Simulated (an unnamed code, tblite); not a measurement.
Cost and result up the ladder for W(C(OH)H)(CO)5 (C6H2O6W) (15 atoms). Charge 0, multiplicity 1. Geometry: PBE0-D4/def2-SVP.

```xyz
15

W     0.026    0.229    0.368
C     0.053   -0.653   -1.542
O    -0.475   -1.809   -1.881
H     0.538   -0.173   -2.420
H    -0.339   -2.015   -2.818
C     0.023    1.135    2.250
O     0.018    1.626    3.283
C     0.599   -1.575    1.208
O     0.906   -2.581    1.658
C    -0.568    2.008   -0.500
O    -0.891    2.991   -0.991
C    -1.937   -0.378    0.621
O    -3.019   -0.726    0.754
C     1.990    0.801    0.088
O     3.078    1.120   -0.077
```

The unnamed code on 4 threads of Arm Neoverse V2 on a shared host; xTB runs through tblite. Times are rough, summed over both states, and most runs start from the orbitals of an earlier one. PBE0-D4/def2-TZVP serves as the yardstick here, not as an exact answer. The other state is a doublet.

In the def2 sets W takes a core potential; there is no spin–orbit coupling. The xTB rows come from tblite.

Raw xTB energies of ions are shifted by several eV.

| level | functions | wall time |
| --- | --- | --- |
| GFN1-xTB | 61 | – |
| GFN2-xTB | 59 | – |
| PBE-D4/def2-TZVP | 424 | 25 s |
| r2SCAN-D4/def2-TZVP | 424 | 53 s |
| PBE0-D4/def2-TZVP (with forces) | 424 | 2.2 min |

Question: Estimate what each level gives for the vertical IE (eV).

Answer: 
```json
{"level": "GFN1-xTB", "vertical IE (eV)": "14.34", "difference from PBE0-D4/def2-TZVP (eV)": "6.49"}
{"level": "GFN2-xTB", "vertical IE (eV)": "12.34", "difference from PBE0-D4/def2-TZVP (eV)": "4.49"}
{"level": "PBE-D4/def2-TZVP", "vertical IE (eV)": "7.95", "difference from PBE0-D4/def2-TZVP (eV)": "0.10"}
{"level": "r2SCAN-D4/def2-TZVP", "vertical IE (eV)": "7.93", "difference from PBE0-D4/def2-TZVP (eV)": "0.08"}
{"level": "PBE0-D4/def2-TZVP (with forces)", "vertical IE (eV)": "7.85", "difference from PBE0-D4/def2-TZVP (eV)": "0.00"}
```
